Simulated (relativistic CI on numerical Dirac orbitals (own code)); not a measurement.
Calculated at this level of theory: Dirac-Coulomb-Breit CI, separate exchange-only KLI orbitals for each configuration, model QED (radiative potential, 1s self-energy scaled to tabulated hydrogen-like ionisation energies up to Z = 110 and extrapolated), unscaled Slater integrals (own radial code, finite nucleus).

The strongest absorption lines from the ground level of an ion, among the configurations computed and to levels below about 138 eV (vacuum wavelength in Å, gf): 92.834 (3.9), 93.890 (1.3), 96.921 (6.2), 146.83 (1.5), 151.87 (22), 153.44 (2.4), 158.84 (11), 167.01 (2.8).

Question: Which ion is it?
A. Mc13+
B. Ts15+
C. Mc11+
D. Mc15+

Answer: A. Mc13+ has 102 electrons and the ground level 6p6.6d2 3F_2; the strongest line goes to 6p6.6d.6f 3G°_3. The pattern of lines fixes the number of electrons, and along that sequence the line energies rise steadily with the charge (about as its square where n changes within one kind of shell, about linearly where n is kept but much faster in heavy ions where fine structure, which grows about as Z⁴, sets the gap, and irregularly where shells cross), which fixes Z. Configurations outside the model, such as inner-shell arrays, can give stronger lines. At this charge energies of transitions that change n are usually good to better than 1 %, and those within a shell (Δn = 0) to a few per cent. Terms inside the open d or f shell come out 10 to 20 % too wide with unscaled integrals. Levels and lines within the n = 5 or 6 shells can be off by up to 10 % or somewhat more, and those that change n by about 2 %, since core polarisation is missing.

LS names give the leading component of a level, which can be under half, so a name can repeat, a term be missing and a line seem to break the LS rules.

The calculation behind this took 2.5 s of wall time on one thread of Intel Xeon Platinum 8375C (Ice Lake). The host was shared with other jobs, which can slow a run.
